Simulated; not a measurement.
The gradient vanishes at this geometry of O(SiH3)2.

```xyz
9

O      0.0000     0.0000     0.0000
Si     0.0000     0.0000     1.6244
H     -1.3983     0.0000     2.1249
H      0.6992    -1.2110     2.1248
H      0.6992     1.2110     2.1248
Si     0.0000     0.0000    -1.6244
H      1.3983     0.0000    -2.1249
H     -0.6992    -1.2110    -2.1248
H     -0.6992     1.2110    -2.1248
```
Charge 0, spin multiplicity 1.

Problem. Minimum or saddle, according to PBE0/def2-TZVP, restricted as run?

Solution. Saddle of order 3, 67i, 67i, 54i cm⁻¹. Harmonic wavenumbers (cm⁻¹): 67i, 67i, 54i, 561, 725, 725, 736, 736, 956, 956, 957, 957 (the lowest ones). The lowest imaginary mode moves mainly H3, H7, O1, H4, H8. Stepping along it and relaxing lowers the energy by 1.19 kJ/mol: the bonds are kept, in a shape that is bent, 149° (that point against this one: sorted bond angles differing by up to 31°), and the point group is then Cs (first-order saddle, 51i cm⁻¹). Further pushes lead 0.67 kJ/mol lower still, to a minimum (same bonds, bent, 149°; Cs).
